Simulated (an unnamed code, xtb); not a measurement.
# C3H9FSeSi: 4 structures ranked

4 gas-phase structures of C3H9FSeSi, from a drawn sample of its isomers (lower ones may exist). Each was relaxed with GFN2-xTB; where two conformers were screened, the lower at r2SCAN-D4/def2-SVP is listed:

A. `CC[Si@H](F)[Se]C`, a singlet
B. `CC(C)([SeH])[SiH2]F`, a singlet
C. `C[C@H]([SeH])C[SiH2]F`, a singlet
D. `C[Se]CC[SiH2]F`, a singlet

Task: Make a reasoned guess at their ranking by r2SCAN-D4/def2-SVP single-point energy.

Result: Calculated order at r2SCAN-D4/def2-SVP: A (0.0), C (23.9), B (24.6), D (25.5) kcal/mol. Less than 1 kcal/mol parts C and B; B and D, so the order within those pairs means little.

Energies above the lowest of each column, in kcal/mol; the last columns are at B3LYP-D3(BJ)/def2-SVP geometries and were run for some of them only (a dash: not run or not comparable):

```json
{"structure": "A", "GFN2-xTB": "0.0", "HF/STO-3G": "0.0", "r2SCAN-D4/def2-SVP": "0.0", "B3LYP-D3(BJ)/def2-SVP": "0.0", "CCSD(T)/def2-SVP + ΔMP2/def2-TZVPP": "0.0"}
{"structure": "C", "GFN2-xTB": "12.4", "HF/STO-3G": "31.3", "r2SCAN-D4/def2-SVP": "23.9", "B3LYP-D3(BJ)/def2-SVP": "22.2", "CCSD(T)/def2-SVP + ΔMP2/def2-TZVPP": "23.4"}
{"structure": "B", "GFN2-xTB": "14.0", "HF/STO-3G": "33.8", "r2SCAN-D4/def2-SVP": "24.6", "B3LYP-D3(BJ)/def2-SVP": "23.4", "CCSD(T)/def2-SVP + ΔMP2/def2-TZVPP": "23.5"}
{"structure": "D", "GFN2-xTB": "15.6", "HF/STO-3G": "27.4", "r2SCAN-D4/def2-SVP": "25.5", "B3LYP-D3(BJ)/def2-SVP": "–", "CCSD(T)/def2-SVP + ΔMP2/def2-TZVPP": "–"}
```

Every level run on A puts it lowest or level with the lowest. Flexible structures stand in one conformer each, not always the lowest. Frequencies (GFN2-xTB) were run for A, B, C alone. The ΔMP2 step shifts differences by up to 3.6 kcal/mol, which makes them less sure. ΔMP2 is the change of the MP2 energy from the smaller to the larger basis.

Over these structures GFN2-xTB departs from r2SCAN-D4/def2-SVP by 4.0 kcal/mol on average once a common shift is removed. The r2SCAN-D4/def2-SVP energy: about 1.9 s on a shared host (unnamed code).

Hardware for the timed runs behind this: 4 threads of Arm Neoverse V2. The machines were shared, and the unnamed code was a development build.
